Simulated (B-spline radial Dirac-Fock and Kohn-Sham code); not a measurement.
Auger decay of the 4d3/2 hole in Pa²⁺

System: protactinium as Pa²⁺ in the configuration [Rn] 5f2 6d1.

Input file task.json (cfg lists n, l and occupation; rrms is the nuclear radius in fm):

```json
{"items": [{
  "Z": 91,
  "q": 2,
  "cfg": [[1, 0, 2], [2, 0, 2], [2, 1, 6], [3, 0, 2], [3, 1, 6], [3, 2, 10], [4, 0, 2], [4, 1, 6], [4, 2, 10], [4, 3, 14], [5, 0, 2], [5, 1, 6], [5, 2, 10], [5, 3, 2], [6, 0, 2], [6, 1, 6], [6, 2, 1]],
  "A": 231,
  "rrms": 5.6995,
  "do": ["binding", "quiet", "decay"],
  "holes": ["K", "L1", "L2", "L3", "M1", "M2", "M3", "M4", "M5", "N1", "N2", "N3", "N4", "N5", "N6", "N7"]
}]}
```

Run with: `python xray_run.py task.json out`

Method: independent-particle rates on relativistic LDA orbitals of the hole state (multipoles up to L = 3, Coulomb Auger matrix elements, transition energies from Dirac-Fock). Computed with an atomic code on a B-spline grid. Kinetic energies are configuration averages from the vacuum level; the two-hole energies are estimated from single-hole states.

| transition | kinetic energy (eV) | width (meV) | share (%) |
| --- | --- | --- | --- |
| N4-N6O1 | 27.80 | 775 | 12.7 |
| N4-N7O1 | 37.77 | 58.8 | 1.0 |
| N4-N6O2 | 93.29 | 670 | 11.0 |
| N4-N7O2 | 103.0 | 107 | 1.8 |
| N4-N6O3 | 144.8 | 823 | 13.5 |
| N4-N7O3 | 154.8 | 52.7 | 0.9 |
| N4-N6O4 | 244.5 | 800 | 13.1 |
| N4-N6O5 | 252.2 | 838 | 13.7 |
| N4-N7O4 | 254.2 | 864 | 14.1 |
| N4-N7O5 | 262.3 | 36.7 | 0.6 |
| N4-O1O4 | 301.2 | 77.0 | 1.3 |
| N4-N6P1 | 303.3 | 148 | 2.4 |
| N4-N6P2 | 324.9 | 110 | 1.8 |
| N4-N6P3 | 334.4 | 126 | 2.1 |
| N4-O2O4 | 367.7 | 52.1 | 0.9 |
| N4-O3O4 | 416.1 | 109 | 1.8 |
| N4-O4O4 | 514.5 | 68.5 | 1.1 |
| N4-O4O5 | 521.8 | 135 | 2.2 |

Coster-Kronig rates are the weakest part of this model and often come out 1.5 to 2.5 times too large. The listed channels hold 96 % of the non-radiative rate. Summed by principal shells, of 6.11 eV in all: NNO 82.8 %, NOO 9.1 %, NNP 7.2 %, NOP 0.9 %.
